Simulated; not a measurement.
Effect of the nuclear size on neutral roentgenium, [Rn] 5f14 6d10 7s1. All-electron calculation, Dirac Kohn-Sham, exchange-only LDA, spin-unpolarised, spherical densities, finite nucleus; Fermi nuclear charge, rms radius 6.05 fm. Program: a radial shooting solver on a logarithmic mesh with Libxc functionals. The rms radius is varied about that value; shifts are against it.

| rms radius (fm) | total energy shift (eV) | density at nucleus (e/bohr^3) | 1s1/2 shift (meV) | 2s1/2 shift (meV) | 6s1/2 shift (meV) | 6p1/2 shift (meV) | 7s1/2 shift (meV) | 6d5/2 shift (meV) | 7p1/2 (empty) shift (meV) |
|---|---|---|---|---|---|---|---|---|---|
| 5.2473 | -607 | 3.622e+07 | -217000 | -45800 | -227 | -32.4 | -23.3 | 4.18 | -0.807 |
| 5.5075 | -412 | 3.467e+07 | -147000 | -31000 | -154 | -22.0 | -15.8 | 2.83 | -0.548 |
| 6.0522 | 0 | 3.183e+07 | 0.000 | 0.000 | 0.000 | 0.000 | 0.000 | 0.000 | 0.000 |
| 6.3003 | 189 | 3.069e+07 | 67600 | 14200 | 70.5 | 10.1 | 7.21 | -1.30 | 0.253 |
| 7.1355 | 830 | 2.741e+07 | 297000 | 62400 | 309 | 44.7 | 31.6 | -5.72 | 1.12 |

Slopes of the eigenvalues against <r^2> in GHz/fm^2, as finite differences over the two radii next to the reference (eigenvalue slopes, not the field-shift constants of lines): 1s1/2 5550000, 2s1/2 1170000, 6s1/2 5800, 6p1/2 830, 7s1/2 594, 6d5/2 -107, 7p1/2 (empty) 20.7.

Time and hardware: 5 timed runs behind this needed 0.24 s of wall time each, on one thread (processor not recorded).
